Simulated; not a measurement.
The numbers below are computed, except where a source is named.
These are the eigenvalues of the occupied orbitals of an atom or ion with whole-number occupations (hartree). Code: a radial shooting solver on a logarithmic mesh with Libxc functionals. Model: Dirac Kohn-Sham, Slater X-alpha with alpha = 0.669, spin-unpolarised, spherical densities, finite nucleus; Fermi nuclear charge, rms radius of each element as measured or else 0.836 A^(1/3) + 0.57 fm.

1s1/2: -4136.257
2s1/2: -769.5705
2p1/2: -742.7594
2p3/2: -609.6762
3s1/2: -193.6389
3p1/2: -181.2536
3p3/2: -150.6880
3d3/2: -130.6344
3d5/2: -124.3898
4s1/2: -49.06358
4p1/2: -43.47144
4p3/2: -35.53929
4d3/2: -26.50964
4d5/2: -25.04560
4f5/2: -13.17716
4f7/2: -12.79975
5s1/2: -10.96521
5p1/2: -8.80519
5p3/2: -6.94839
5d3/2: -3.77399
5d5/2: -3.50083
6s1/2: -1.88912
6p1/2: -1.26936
6p3/2: -0.96518
7s1/2: -0.33016
5f5/2: -0.31255

Which element is it, and in what charge state? The configuration may be excited. Open shells, if any, fill j = l - 1/2 first.

Answer. Z = 91, protactinium, charge +1: Pa+ in [Rn] 5f2 7s2. The list shows which subshells hold electrons but not how many an open one holds; the 1s level, -4136.3 hartree, gives Z - s = 91.0 by -(Z - s)^2/2, which with screening and relativity narrows Z to a few neighbours, and the depths of the outer levels then fix element, charge and occupations together.

Time and hardware: the run behind this took 0.25 s on one thread (processor not recorded).
